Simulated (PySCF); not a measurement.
Estimate the missing entries of this data sheet.

C6H10O3S.
Z-matrix (Å and degrees, GFN2-xTB geometry), rows numbered from 1:
```
O 
S   1  1.4258
O   2  1.4338  1  118.29
O   2  1.6239  1  108.17  3   120.14
C   2  1.8032  1  111.87  3  -127.50
C   5  1.5301  2  114.42  1   -92.83
C   6  1.5322  5  101.22  2   178.31
C   7  1.5474  6   99.06  5   -44.48
C   8  1.5306  7   98.91  6     0.14
C   6  1.5354  5   86.42  2    76.86
H   4  0.9587  2  108.87  1  -126.12
H   5  1.0859  2  105.51  1   132.68
H   6  1.0852  5  121.37  2   -49.04
H   7  1.0892  6  112.24  5    74.44
H   7  1.0889  6  111.74  5  -163.37
H   8  1.0887  7  112.65  6  -118.04
H   8  1.0889  7  112.55  6   118.79
H   9  1.0844  5  120.70  2    46.03
H  10  1.0876  6  117.28  5   151.08
H  10  1.0844  6  113.31  5   -77.40
```

```csv
property,level,value
point group of the GFN2-xTB geometry,GFN2-xTB,?
"rotational constants A, B, C of the GFN2-xTB geometry",GFN2-xTB,?
dipole moment,PBE0/pcSseg-1,?
HOMO energy,PBE0/pcSseg-1,-8.73 eV
LUMO energy,PBE0/pcSseg-1,?
13C chemical shifts (computed TMS as zero) by class,GIAO PBE0/pcSseg-1,?
1H chemical shifts (computed TMS as zero) by class,GIAO PBE0/pcSseg-1,"4.63 (H11), 3.01 (H20), 2.99 (H12), 2.89 (H13/H18), 1.83 (H15/H16), 1.77 (H14/H17), 1.10 (H19) ppm"
"isotropic shieldings of nuclei other than C and H, by class",GIAO PBE0/pcSseg-1,"88 (O1/O3), 124 (O4), 177 (S2) ppm"
```

Gas-phase values; electronic properties from PySCF, density fitting. Geometry: GFN2-xTB, one conformer, isolated molecule. NMR classes are plain means over equivalent atoms (diastereotopic ones count apart unless rotation or inversion swaps them), as if these changed places fast; in this geometry the members of some classes differ.

Task: Give the LUMO energy.

Result: 0.65 eV.

Task: The dipole moment?

Result: 4.06 D.

Task: What are the rotational constants A, B, C of the GFN2-xTB geometry?

Result: 2.579, 0.882, 0.859 GHz.

Task: The point group of the GFN2-xTB geometry?

Result: C1.

Task: The 13C chemical shifts (computed TMS as zero) by class?

Result: 79.5 (C5), 47.8 (C6/C9), 39.4 (C10), 29.2 (C7/C8) ppm.

The rotational constants make it an asymmetric top with κ = (2B − A − C)/(A − C) = -0.97, nearer the prolate limit (−1). The dipole equals about 13.5 × 10⁻³⁰ C·m (1 D = 3.33564 × 10⁻³⁰ C·m).

Run time: the PBE0/pcSseg-1 NMR shielding run behind this (20 atoms in its input) took 52 s of wall time on one thread (processor not recorded).
